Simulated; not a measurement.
Level of theory: PBE0-D3(BJ)/def2-TZVP. No frequencies were computed at this level; a stability line speaks of the orbitals, not of the geometry.

Input:
```yaml
crystal:
  periodic: [false, false, false]
  atoms:
    - { symbol: B, position_ang: [-0.747437, -0.036735, -0.000855] }
    - { symbol: Si, position_ang: [1.078404, -0.477216, 0.001933] }
    - { symbol: H, position_ang: [-1.573443, -0.873937, -0.000346] }
    - { symbol: H, position_ang: [-1.093019, 1.090634, -0.002973] }
    - { symbol: H, position_ang: [2.335496, 0.297253, 0.002241] }
basis:
  gaussian: { orbitals: def2-tzvp }
hamiltonian:
  xc: pbe0
  dispersion: d3bj
relax:
  max_steps: 150
magnetization:
  spin_polarized: true
  initial_magnetization: 2
```

Output:

```
Functional definition: PBE0
569 factors; their error is unknown
mean field evaluation 1: about -8591.9746 eV, gradient 2.1e1 eV
mean field evaluation 2: about -8590.1538 eV, gradient 2.5e1 eV
mean field evaluation 4: about -8595.3656 eV, gradient 6.8e-1 eV
mean field evaluation 8: about -8595.4022 eV, gradient 1.1e-1 eV
mean field evaluation 16: about -8595.4023 eV, gradient 4.8e-5 eV
mean field -8595.40234771 eV, -315.8752101055 hartree, gradient 4.8e-5 eV, S^2 2.004465; 0 other end points of the search recorded, 0 dependent functions left out
reference -8595.40237857 eV, -315.8752112394 hartree; 12, 10 occupied and 74, 76 virtual orbitals, 569 factors
relax step   1: F+E_penalty+E_count = -8595.46279969 eV  Δ(F+E_penalty+E_count) = +0.000e0 eV  max|allowed force component| = 9.972e-1 eV/Å  Δτ_max = 0.0000 Å  (27 SCF iters, accepted)
these checks for a lower state are left out or cut short: starts, cluster_reference, orbital_swaps, neighbouring_geometries, increment
569 factors; their error is unknown
mean field -8595.47936303 eV, -315.8780403660 hartree, gradient 1.1e-5 eV, S^2 2.004058; 0 other end points of the search recorded, 0 dependent functions left out
reference -8595.47939367 eV, -315.8780414920 hartree; 12, 10 occupied and 74, 76 virtual orbitals, 569 factors
relax step   2: F+E_penalty+E_count = -8595.53993279 eV  Δ(F+E_penalty+E_count) = -7.713e-2 eV  max|allowed force component| = 4.570e-1 eV/Å  Δτ_max = 0.0857 Å  (30 SCF iters, accepted)
these checks for a lower state are left out or cut short: starts, cluster_reference, orbital_swaps, neighbouring_geometries, increment
569 factors; their error is unknown
mean field -8595.49108079 eV, -315.8784709860 hartree, gradient 1.5e-5 eV, S^2 2.004047; 0 other end points of the search recorded, 0 dependent functions left out
reference -8595.49111152 eV, -315.8784721153 hartree; 12, 10 occupied and 74, 76 virtual orbitals, 569 factors
relax step   3: F+E_penalty+E_count = -8595.55160041 eV  Δ(F+E_penalty+E_count) = -1.167e-2 eV  max|allowed force component| = 9.237e-2 eV/Å  Δτ_max = 0.0301 Å  (31 SCF iters, accepted)
these checks for a lower state are left out or cut short: starts, cluster_reference, orbital_swaps, neighbouring_geometries, increment
569 factors; their error is unknown
mean field evaluation 32: about -8595.4637 eV, gradient 1.0e-2 eV
mean field -8595.49331325 eV, -315.8785530272 hartree, gradient 1.7e-5 eV, S^2 2.004046; 0 other end points of the search recorded, 0 dependent functions left out
reference -8595.49334401 eV, -315.8785541579 hartree; 12, 10 occupied and 74, 76 virtual orbitals, 569 factors
relax step   4: F+E_penalty+E_count = -8595.55400155 eV  Δ(F+E_penalty+E_count) = -2.401e-3 eV  max|allowed force component| = 4.096e-2 eV/Å  Δτ_max = 0.0519 Å  (30 SCF iters, accepted)
these checks for a lower state are left out or cut short: starts, cluster_reference, orbital_swaps, neighbouring_geometries, increment
569 factors; their error is unknown
mean field -8595.49364832 eV, -315.8785653409 hartree, gradient 1.2e-5 eV, S^2 2.004060; 0 other end points of the search recorded, 0 dependent functions left out
reference -8595.49367910 eV, -315.8785664721 hartree; 12, 10 occupied and 74, 76 virtual orbitals, 569 factors
relax step   5: F+E_penalty+E_count = -8595.55428327 eV  Δ(F+E_penalty+E_count) = -2.817e-4 eV  max|allowed force component| = 1.442e-2 eV/Å  Δτ_max = 0.0111 Å  (32 SCF iters, accepted)
these checks for a lower state are left out or cut short: starts, cluster_reference, orbital_swaps, neighbouring_geometries, increment
569 factors; their error is unknown
mean field -8595.49368704 eV, -315.8785667640 hartree, gradient 2.0e-5 eV, S^2 2.004053; 0 other end points of the search recorded, 0 dependent functions left out
reference -8595.49371782 eV, -315.8785678950 hartree; 12, 10 occupied and 74, 76 virtual orbitals, 569 factors
relax step   6: F+E_penalty+E_count = -8595.55433681 eV  Δ(F+E_penalty+E_count) = -5.355e-5 eV  max|allowed force component| = 2.030e-3 eV/Å  Δτ_max = 0.0025 Å  (24 SCF iters, accepted)
569 factors; their error is unknown
mean field evaluation 64: about -8595.4937 eV, gradient 2.6e-3 eV
mean field -8595.49368704 eV, -315.8785667640 hartree, gradient 2.0e-5 eV, S^2 2.004053; 1 other end points of the search recorded, 0 dependent functions left out
reference -8595.49371782 eV, -315.8785678950 hartree; 12, 10 occupied and 74, 76 virtual orbitals, 569 factors
Total energy: -8595.55436759 eV, -315.8807967330 hartree
Atom 0 at    -0.748407    -0.060662    -0.000826 Å, force    -0.002030    -0.000203    -0.000248 eV/Å
Atom 1 at     1.114960    -0.587749     0.001757 Å, force     0.000920     0.001596     0.000847 eV/Å
Atom 2 at    -1.622843    -0.870602    -0.000185 Å, force     0.000713    -0.000664    -0.000362 eV/Å
Atom 3 at    -0.980657     1.114104    -0.003046 Å, force     0.001024     0.000475     0.000369 eV/Å
Atom 4 at     2.236947     0.404907     0.002301 Å, force    -0.000627    -0.001204    -0.000606 eV/Å
Dipole moment:     0.165605    -0.034441     0.000143 e Å
```

Cost: around 11 core-seconds (rough).
